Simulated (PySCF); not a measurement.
**29Si chemical shifts**

- GIAO PBE0/pcSseg-1 shieldings
- structure optimised with GFN2-xTB
- program: PySCF 2.14
- one computed conformer, one averaged value for each set of equivalent atoms, gas phase, no relativistic terms

Shieldings were converted by a linear fit to measured shifts: 29Si (scatter 8.9 ppm rms, 25.8 ppm with the 6 outliers that the fit left out vs TMS, solution or neat liquid). Occasional misses reach two or three times the rms, and more in compound classes unlike the fitted ones.

**Question.** Give the 29Si shifts of `CC(C)/C([SiH3])=C/[S@](C)=O`, `CN[SiH2][C@H](F)C[SiH3]`, `CN(C)[Si@@H]1CCC[Si@H]1N`, `[SiH3]N([SiH3])N1CCCCC1`, `C=C[Si@@H](S)OC(C)(C)C`.

**Answer.** 
```
                                                            compound                                               environment  δ (ppm)
                                         CC(C)/C([SiH3])=C/[S@](C)=O                                  silicon bonded to C, 3 H    -94.9
                  [CH3:1][NH:2][SiH2:3][C@H:4]([F:5])[CH2:6][SiH3:7]                          Si3: silicon bonded to C, N, 2 H    -37.6
                  [CH3:1][NH:2][SiH2:3][C@H:4]([F:5])[CH2:6][SiH3:7]                             Si7: silicon bonded to C, 3 H    -68.1
[CH3:1][N:2]([CH3:3])[Si@@H:4]1[CH2:5][CH2:6][CH2:7][Si@H:8]1[NH2:9]  Si4: silicon bonded to C, N, Si, H, in a 5-membered ring    -14.9
[CH3:1][N:2]([CH3:3])[Si@@H:4]1[CH2:5][CH2:6][CH2:7][Si@H:8]1[NH2:9]  Si8: silicon bonded to C, N, Si, H, in a 5-membered ring    -25.5
                                             [SiH3]N([SiH3])N1CCCCC1                             silicon bonded to N, 3 H (×2)    -62.7
                                              C=C[Si@@H](S)OC(C)(C)C                              silicon bonded to C, O, S, H    -24.1
```

**Question.** Match the shifts -27.4, -36.2, -63.8, -96.6 ppm to `CO[C@@H]1[C@@H](C)[Si@H]1CSC`, `[SiH3]CC#CC(Cl)Cl`, `Cl[SiH2]C1=C(Cl)CC1`, `C=CC(C)(C)O[SiH2]SC`.

**Answer.** -27.4: C=CC(C)(C)O[SiH2]SC (silicon bonded to O, S, 2 H); -36.2: Cl[SiH2]C1=C(Cl)CC1 (silicon bonded to C, Cl, 2 H); -63.8: [SiH3]CC#CC(Cl)Cl (silicon bonded to C, 3 H); -96.6: CO[C@@H]1[C@@H](C)[Si@H]1CSC (silicon bonded to 3 C, H, in a 3-membered ring).

Timing: 9 timed runs behind this (PBE0/pcSseg-1 NMR shielding; inputs of 13 to 25 atoms) needed 38 s to 3.2 min of wall time each (median 1.9 min), on one thread of various Arm Neoverse and Intel Xeon processors (where recorded). Some hosts were shared with other jobs.
